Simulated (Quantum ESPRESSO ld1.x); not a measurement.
Task: The polonium ion Po24+, 60 electrons, occupied as [Kr] 4d10 4f14. All-electron calculation, Dirac Kohn-Sham, BLYP, spin-unpolarised, spherical densities, point nucleus. Program: ld1.x of Quantum ESPRESSO 7.5. Some entries of the table are withheld. Estimate them.

| orbital | occ. | eigenvalue (eV) | <r^2> (bohr^2) | r(max) (bohr) |
|---|---|---|---|---|
| 1s1/2 | 2 | -93764.1 | 0.0003352 | 0.0094 |
| 2s1/2 | 2 | -17419.1 | 0.005010 | 0.055 |
| 2p1/2 | 2 | -16768.7 | 0.003513 | 0.041 |
| 2p3/2 | 4 | -14308.8 | 0.004690 | 0.048 |
| 3s1/2 | 2 | -4685.08 | 0.03239 | 0.157 |
| 3p1/2 | 2 | -4391.40 | 0.02935 | 0.146 |
| 3p3/2 | 4 | -3837.31 | 0.03561 | 0.162 |
| 3d3/2 | 4 | -3359.27 | 0.02703 | 0.125 |
| 3d5/2 | 6 | -3242.03 | 0.02872 | 0.129 |
| 4s1/2 | 2 | -1541.47 | 0.1523 | 0.348 |
| 4p1/2 | 2 | -1412.72 | 0.1534 | (1) |
| 4p3/2 | 4 | -1272.72 | 0.1819 | (2) |
| 4d3/2 | 4 | -1063.55 | 0.1842 | 0.365 |
| 4d5/2 | 6 | -1036.96 | 0.1933 | 0.377 |
| 4f5/2 | 6 | (3) | 0.1912 | 0.327 |
| 4f7/2 | 8 | (4) | 0.1955 | 0.329 |

Result: 
(1) 4p1/2 r(max) (bohr): 0.345
(2) 4p3/2 r(max) (bohr): 0.377
(3) 4f5/2 eigenvalue (eV): -763.842
(4) 4f7/2 eigenvalue (eV): -757.301

The run behind this needed 1.5 s of wall time on one thread (processor not recorded).
